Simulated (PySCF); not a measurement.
These compounds are isomers of formula C4H5F3.

A. SMILES FC(F)(F)C1CC1
B. SMILES C[C@]1(F)CC1(F)F
C. `FC(CC=C)(F)F`

Spectrum 1. 1H NMR (300 MHz, computed): δ 1.13 (m, 1H), 0.74 (m, 2H), 0.64 (m, 2H). 13C{1H} NMR (computed): δ 131.7 (C, q, J = 336.4 Hz), 15.0 (CH, q, J = 39.6 Hz), 3.4 (CH2, q, J = 2.3 Hz).

Spectrum 2. 1H NMR (300 MHz, computed): δ 6.08 (ddt, J = 18.3, 11.5, 8.2 Hz, 1H), 5.61 (dqq, J = 11.5, 1.9, 1.1 Hz, 1H), 5.58 (dq, J = 18.3, 1.9 Hz, 1H), 2.63 (qdt, J = 10.1, 8.2, 2.0 Hz, 2H). 13C{1H} NMR (computed): δ 137.1 (CH, q, J = 3.1 Hz), 130.6 (C, q, J = 342.3 Hz), 129.6 (CH2), 43.0 (CH2, q, J = 32.1 Hz).

Spectrum 3. 1H NMR (300 MHz, computed): δ 1.60 (dt, J = 18.9, 2.5 Hz, 3H), 1.49 (m, 1H), 1.01 (m, 1H). 13C{1H} NMR (computed): δ 112.7 (C, ddd, J = 363.8, 359.8, 7.6 Hz), 75.8 (C, ddd, J = 297.0, 9.6, 7.9 Hz), 23.5 (CH2, ddd, J = 11.6, 9.0, 8.0 Hz), 17.1 (CH3, dd, J = 20.7, 5.0 Hz).

PySCF calculation with GIAO PBE0/pcSseg-1 shieldings, spin–spin couplings from B3LYP/pcJ-1 (spin–dipole term left out of most H,H and C,H couplings) and geometry from PBE0-D3(BJ)/def2-SVP; fast rotation and ring inversion assumed for equivalent nuclei, no solvent, one conformer, non-relativistic.

Shifts are taken against calculated references (same method and geometry level): 1H, 13C vs TMS. Multiplet labels drop J under 1 Hz and among equivalent protons, and merge close values. Unscaled 3J(H,H) run several per cent high. One-bond C–F couplings are unscaled and too large by tens of Hz. Shifts are as computed. Against solution values, carbons near 30 ppm lie about +2 ppm off and those near 130 ppm about +5 ppm. Of 1211 compounds with measured shifts, 218 miss one by over three times the rms of a fit or turn the order of signals round; such compounds aren't used in these exercises.

Match each spectrum to its structure.

Results:

1–A, 2–C, 3–B.

- Spectrum 1 (A): 3 13C signals; δC 131.7 is a CF3 carbon; δC 15.0 is a three-membered-ring carbon.
- Spectrum 2 (C): 4 13C signals; δC 137.1 is an alkene CH; δC 130.6 is a CF3 carbon.
- Spectrum 3 (B): 4 13C signals; δC 112.7 is a three-membered-ring carbon; δC 75.8 is a three-membered-ring carbon.

Wall times with 12 atoms in the input: PBE0/pcSseg-1 NMR shielding (3 runs), 9.5 to 14 s each; B3LYP/pcJ-1 indirect spin-spin coupling (3 runs), 33 to 42 s each. They ran on one thread (processor not recorded). This isn't a like-for-like benchmark.
